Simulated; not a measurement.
An input meant for Ag(CO)Me (C₂H₃AgO) (charge 0, singlet).

```yaml
crystal:
  periodic: [false, false, false]
  atoms:
    - {symbol: Ag, position_ang: [-0.011748, 0.003955, 0.615281]}
    - {symbol: C, position_ang: [-0.036849, 0.006279, 2.634217]}
    - {symbol: O, position_ang: [-0.046785, 0.004350, 3.778102]}
    - {symbol: C, position_ang: [0.019416, -0.002693, -1.460405]}
    - {symbol: H, position_ang: [-1.010690, 0.034426, -1.871332]}
    - {symbol: H, position_ang: [0.510033, -0.920448, -1.845561]}
    - {symbol: H, position_ang: [0.576623, 0.874140, -1.850292]}
basis:
  gaussian: {orbitals: def2-SVPD}
total_charge: 3
magnetization: {spin_polarized: true, initial_magnetization: 1}
hamiltonian: {xc: {name: revPBE0}}
scf: {omitted_lower_state_checks: [starts]}
```

```sh
$ dft run in.yaml --threads 4 --pin off --events-out ev --progress --plain --max-ram 3916MiB
```

It prints (some lines left out):

```
Functional definition: revPBE0
1067 factors; their error is unknown
mean field evaluation 1: about -8090.1106 eV, gradient 7.0e1 eV
mean field evaluation 2: about -7928.3733 eV, gradient 1.7e2 eV
mean field evaluation 4: about -8107.3918 eV, gradient 3.0e1 eV
mean field evaluation 8: about -8112.7993 eV, gradient 1.0e1 eV
mean field evaluation 16: about -8113.8566 eV, gradient 2.2e0 eV
mean field -8114.55641588 eV, -298.2044480396 hartree, gradient 6.8e-6 eV, S^2 0.759331; 0 other end points of the search recorded, 0 dependent functions left out
reference -8114.55647550 eV, -298.2044502308 hartree; 20, 19 occupied and 101, 102 virtual orbitals, 1067 factors
Total energy: -8114.55647550 eV, -298.2044502308 hartree
Checks for a lower state left out: starts
```

(1) Something in this input is off. What?

## Answers

(1) The charge is far from what the species holds (3 typed, 0 meant). The calculation finished and met its thresholds. The result belongs to that input, not to the species as meant.

Run time: the run behind this (7 atoms in its input) took 13 s of wall time on 4 threads of Intel Xeon at 2.5 GHz. The host was shared, and the program was a development build.
